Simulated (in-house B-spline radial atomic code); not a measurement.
**Ionising Hs+ with different functionals**

Computed with a B-spline radial code for spherical atoms: four-component Dirac-Coulomb Hamiltonian, Fermi nucleus of rms radius 5.96664 fm, spin-restricted, spherical fractional occupations for the functionals, and exact exchange of hybrids averaged over the configuration. The ionisation energy is the difference of two self-consistent energies, [Rn] 5f14 6d5 7s2 → [Rn] 5f14 6d5 7s1, without Breit or QED terms; ε is the level of the shell that loses the electron (mean over j).

```
method                    rung  ΔSCF (eV)  -ε(7s) (eV)
  PBE0           global hybrid          ?            ?
 B3LYP           global hybrid          ?            ?
 HSE06  range-separated hybrid      19.43        16.14
 wB97X  range-separated hybrid      19.19        18.60
```

(1) What does B3LYP give?

(2) What does PBE0 give?

(3) Among the functionals, which spreads more, the ΔSCF values or the orbital energies?

(4) How do they compare with the NIST value?

## Answers

(1) ΔSCF 19.54 eV, and -ε(7s) = 16.40 eV.

(2) ΔSCF 19.39 eV, and -ε(7s) = 16.52 eV.

(3) The orbital energies: ΔSCF values span about 0.35 eV and the orbital energies 2.46 eV; here energy differences depend much less on the functional than eigenvalues do.

(4) NIST lists 18.2 eV ± 0.5 (semi-empirical, ground level to ground level). Errors run from +0.99 to +1.34 eV. The correlated functionals all miss on the same side by more than they spread, so the cause is common to them (Breit-QED terms, spin polarisation, the choice among j levels, multiplet and fine-structure energies, or a listed next ion that isn't the cheapest removal here) and closeness doesn't rank the functionals.

Cost: 4 timed runs behind this needed 6.9 to 36 s of wall time each, on one thread (processor not recorded).
